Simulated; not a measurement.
Isolated molecules relaxed with PBE0-D4/def2-TZVP; ΔE leaves out vibrations. CCSD(T)/CBS adds triple-zeta CCSD(T) − MP2 to the extrapolated MP2 energy (def2 sets, frozen cores). This one scheme is used for every species. Functionals use def2-TZVPP. For Ge outer-core shells are correlated without core-valence functions, which leaves a few kJ/mol of doubt a bond. Scalar relativity is left out up to krypton. Each species was taken in one conformer, which may not be the lowest.

`[NH2][Ge][NH2]` + CH₃SH → `C[S][Ge][NH2]` + NH₃  (ligand exchange at a Ge–N bond)

`[NH2][Ge][NH2]`:

Z-matrix (Å, degrees):
```
N
Ge 1 1.827
H 1 1.008 2 126.9
H 1 1.006 2 120.9 3 -179.7
N 2 1.827 1 97.3 3 -0.1
H 5 1.006 2 120.9 1 179.7
H 5 1.008 2 126.9 1 -0.1
```

CH₃SH:

Cartesian coordinates in Å:
```
C 0.304 -0.384 -0.038
S -0.478 1.011 0.802
H -0.427 -1.141 -0.321
H 0.996 -0.822 0.682
H 0.869 -0.060 -0.910
H -1.263 1.397 -0.215
```

`C[S][Ge][NH2]`:

Cartesian coordinates in Å:
```
C -1.411 -0.035 1.440
S -0.825 0.357 -0.231
Ge 1.277 -0.392 -0.103
N 1.744 0.052 -1.804
H -2.262 -0.712 1.373
H -1.720 0.882 1.938
H -0.625 -0.512 2.029
H 2.670 -0.135 -2.150
H 1.153 0.494 -2.491
```

NH₃:

Z-matrix (Å, degrees):
```
N
H 1 1.013
H 1 1.013 2 107.1
H 1 1.013 2 107.1 3 -114.5
```

| species | PBE0-D4 energy (Eh) |
| --- | --- |
| `[NH2][Ge][NH2]` | -2188.60955 |
| CH₃SH | -438.53959 |
| `C[S][Ge][NH2]` | -2570.65186 |
| NH₃ | -56.51608 |

Task: Work out ΔE.

Result: ΔE = (-2570.65186) + (-56.51608) − (-2188.60955) − (-438.53959) = -0.01880 Eh = -49.4 kJ/mol. CCSD(T)/CBS gives -43.7 kJ/mol.

Largest T1 diagnostic among the species: 0.014.

The D4 term adds −5.8 kJ/mol with B3LYP and −3.2 kJ/mol with PBE0; it sums over pairs of atoms, weighted by their polarisabilities, and B3LYP, whose exchange is more repulsive, gets the larger term. In def2-TZVPP, CCSD(T) changes the Hartree–Fock value by −11.2 kJ/mol (the triples alone add −3.9 kJ/mol) and MP2 changes it by −14.4 kJ/mol.

B3LYP here is the variant with VWN-RPA as its local correlation; programs differ in this.

Wall times of runs on species here (4 to 9 atoms): PBE0-D4/def2-TZVPP single point (4 runs), 0.35 to 4.2 s each on 2 to 4 threads; CCSD(T)/def2-TZVPP single point (4 runs), 1.4 to 39 s each on 2 to 4 threads, plus one NVIDIA H100 GPU for one of the runs; PBE0-D4/def2-TZVP vibrational analysis (3 runs), 7.5 to 70 s each on 2 to 4 threads; PBE0-D4/def2-TZVP relaxation (4 runs), 2.4 to 23 s each on 2 to 4 threads, plus one NVIDIA H100 GPU for one of the runs. They ran on AMD EPYC 7R13 or Intel Xeon 6975P-C (where recorded). Some hosts and some GPUs were shared, and the program was a development build.
